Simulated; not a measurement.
input.yaml

```yaml
crystal:
  periodic: [false, false, false]
  atoms:
    - { symbol: O, position_ang: [0.8731, -1.789, 0.1043] }
    - { symbol: C, position_ang: [1.0755, -0.5558, -0.0141] }
    - { symbol: S, position_ang: [2.7135, -0.0074, -0.1506] }
    - { symbol: O, position_ang: [0.2422, 0.4584, -0.0511] }
    - { symbol: Si, position_ang: [-1.4565, 0.1608, 0.0356] }
    - { symbol: H, position_ang: [2.4394, 1.3062, -0.2252] }
    - { symbol: H, position_ang: [-1.884, -0.6568, -1.0875] }
    - { symbol: H, position_ang: [0.14441, 1.44159, -0.11333] }
    - { symbol: H, position_ang: [-1.7885, -0.4508, 1.3927] }
basis:
  gaussian: { orbitals: STO-3G }
hamiltonian:
  xc: b3lyp
  dispersion: d4
relax:
  f_tol: 0.02
  max_steps: 50
```

Command:

```bash
$ dft run input.yaml --threads 1 --pin off --max-ram 2048MiB --backend cpu --events-out ev --progress --plain --runs-dir out
```

Hardware: 1 thread of Arm Neoverse V1, on a shared host.

Roughly how long does this run take, and how much memory?

61 s, with a peak of 0.12 GiB, for 24 ionic steps.
